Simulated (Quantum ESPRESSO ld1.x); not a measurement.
Lr II, configuration [Rn] 5f14 7s2 (the NIST ground configuration). All-electron calculation, non-relativistic Kohn-Sham, LDA (Slater exchange, Perdew-Wang correlation), spin-unpolarised, spherical densities, point nucleus; relativity is left out, which matters for an element this heavy. Program: ld1.x of Quantum ESPRESSO 7.5.

Normalised radial functions P(r) = r R(r), r in bohr:

```
   r/bohr * 5p, o 6s (the largest magnitude, 1.25, reaches the edge; | marks zero, & curves that meet)
0.0005718                             &
0.0009241                             *o
 0.001493                             *o
 0.002413                             * o
   0.0039                             |*o
 0.006354                             | *o
  0.01027                             | o *
  0.01659                             |o     *
  0.02682                          o  |         *
  0.04334                         o   |      *
  0.07004                       *     o
   0.1132                *            |     o
   0.1829                          o  |       *
   0.2956                       o     |              *
   0.4777      *                      |          o
    0.772  *                        o |
    1.258       o               *     |
    2.033                 o           *
    3.285                           o *
    5.308                             &
    8.579                             &
```

5p: eigenvalue -286.94 eV, 3 radial nodes at r = 0.0582, 0.160, 0.366 bohr, <r> = 0.653 bohr, 90 % of the charge inside 0.926 bohr. 6s: eigenvalue -53.747 eV, 5 radial nodes at r = 0.0186, 0.0682, 0.166, 0.352, 0.742 bohr, <r> = 1.44 bohr, 90 % of the charge inside 2.05 bohr.

Time and hardware: the run behind this took 1.1 s of wall time on one thread (processor not recorded).
